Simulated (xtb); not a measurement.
xtb input (GFN2-xTB):

```bash
xtb mol.xyz --gfn 2 --sp --chrg 0 --uhf 0
```
mol.xyz:
```
11

C     -1.92503347     0.36418091    -0.47202797
C     -1.38379164    -0.72944677     0.03694637
O     -0.03921208    -0.96460908     0.25350307
C      0.84193010     0.03781018     0.06587889
C      1.81236476     0.04253387    -0.82716120
F      0.67840658     1.03543236     0.95044517
H     -1.34424318     1.22851203    -0.76065479
H     -2.99572045     0.40350357    -0.60444254
H     -1.94866560    -1.59989701     0.33669110
H      2.52787086     0.84893476    -0.84918366
H      1.89597748    -0.77354101    -1.52625778
```

End of the output:

```
         :::::::::::::::::::::::::::::::::::::::::::::::::::::
         ::                     SUMMARY                     ::
         :::::::::::::::::::::::::::::::::::::::::::::::::::::
         :: total energy             -19.851681024092 Eh    ::
         :: gradient norm              0.015476519626 Eh/a0 ::
         :: HOMO-LUMO gap              4.769659835766 eV    ::
         ::.................................................::
         :: SCC energy               -20.079083059586 Eh    ::
         :: -> isotropic ES            0.026721584400 Eh    ::
         :: -> anisotropic ES          0.001867392529 Eh    ::
         :: -> anisotropic XC          0.002642498980 Eh    ::
         :: -> dispersion             -0.005753820369 Eh    ::
         :: repulsion energy           0.227402035494 Eh    ::
         :: add. restraining           0.000000000000 Eh    ::
         :: total charge              -0.000000000000 e     ::
         :::::::::::::::::::::::::::::::::::::::::::::::::::::

           -------------------------------------------------
          |                Property Printout                |
           -------------------------------------------------

    * Orbital Energies and Occupations

         #    Occupation            Energy/Eh            Energy/eV
      -------------------------------------------------------------
         1        2.0000           -0.8335259             -22.6814
       ...           ...                  ...                  ...
         5        2.0000           -0.6256745             -17.0255
         6        2.0000           -0.5943939             -16.1743
         7        2.0000           -0.5824086             -15.8481
         8        2.0000           -0.5497037             -14.9582
         9        2.0000           -0.5465569             -14.8726
        10        2.0000           -0.5285412             -14.3823
        11        2.0000           -0.5130125             -13.9598
        12        2.0000           -0.4990968             -13.5811
        13        2.0000           -0.4890407             -13.3075
        14        2.0000           -0.4824303             -13.1276
        15        2.0000           -0.4614034             -12.5554
        16        2.0000           -0.4263643             -11.6020
        17        2.0000           -0.4052309             -11.0269 (HOMO)
        18                         -0.2299491              -6.2572 (LUMO)
        19                         -0.2074798              -5.6458
        20                          0.0321844               0.8758
        21                          0.0621584               1.6914
        22                          0.1124598               3.0602
        23                          0.1298364               3.5330
        24                          0.1706219               4.6429
        25                          0.2204325               5.9983
        26                          0.3898414              10.6081
        27                          0.4075114              11.0889
        28                          0.5902527              16.0616
        29                          0.6127259              16.6731
      -------------------------------------------------------------
                  HL-Gap            0.1752818 Eh            4.7697 eV
             Fermi-level           -0.3175900 Eh           -8.6421 eV

     #   Z          covCN         q      C6AA      α(0)
     1   6 C        2.832    -0.120    31.045     9.131
     2   6 C        2.788     0.104    25.694     8.303
     3   8 O        1.707    -0.248    18.104     5.745
     4   6 C        2.648     0.299    21.921     7.660
     5   6 C        2.836    -0.144    31.698     9.226
     6   9 F        0.787    -0.219    11.433     3.994
     7   1 H        0.926     0.057     2.239     2.340
     8   1 H        0.926     0.053     2.283     2.363
     9   1 H        0.926     0.062     2.178     2.308
    10   1 H        0.926     0.079     1.987     2.205
    11   1 H        0.926     0.078     2.002     2.213

 Mol. C6AA /au·bohr⁶  :       1276.867555
 Mol. C8AA /au·bohr⁸  :      29067.279354
 Mol. α(0) /au        :         55.486302

Wiberg/Mayer (AO) data.
largest (>0.10) Wiberg bond orders for each atom

 ---------------------------------------------------------------------------
     #   Z sym  total        # sym  WBO       # sym  WBO       # sym  WBO
 ---------------------------------------------------------------------------
     1   6 C    3.984 --     2 C    1.910     8 H    0.974     7 H    0.971
                             3 O    0.108
     2   6 C    3.917 --     1 C    1.910     3 O    1.004     9 H    0.957
     3   8 O    2.297 --     4 C    1.044     2 C    1.004     1 C    0.108
     4   6 C    3.866 --     5 C    1.839     3 O    1.044     6 F    0.949
     5   6 C    3.976 --     4 C    1.839    11 H    0.971    10 H    0.971
     6   9 F    1.105 --     4 C    0.949
     7   1 H    0.997 --     1 C    0.971
     8   1 H    0.997 --     1 C    0.974
     9   1 H    0.996 --     2 C    0.957
    10   1 H    0.994 --     5 C    0.971
    11   1 H    0.994 --     5 C    0.971
 ---------------------------------------------------------------------------

Topologies differ in total number of bonds
Writing topology from bond orders to xtbtopo.mol

molecular dipole:
                 x           y           z       tot (Debye)
 q only:       -0.128      -0.194      -0.589
   full:       -0.127      -0.187      -0.605       1.642
molecular quadrupole (traceless):
                xx          xy          yy          xz          yz          zz
 q only:        3.724       0.616      -1.942      -1.617      -1.048      -1.783
  q+dip:        3.898       1.072      -1.545      -2.214      -2.077      -2.353
   full:        3.847       0.838      -1.959      -1.689      -1.670      -1.888

           -------------------------------------------------
          | TOTAL ENERGY              -19.851681024092 Eh   |
          | GRADIENT NORM               0.015476519626 Eh/α |
          | HOMO-LUMO GAP               4.769659835766 eV   |
           -------------------------------------------------

------------------------------------------------------------------------
------------------------------------------------------------------------
Note: The following floating-point exceptions are signalling: IEEE_UNDERFLOW_FLAG IEEE_DENORMAL
normal termination of xtb
 total:
 SCF:
```
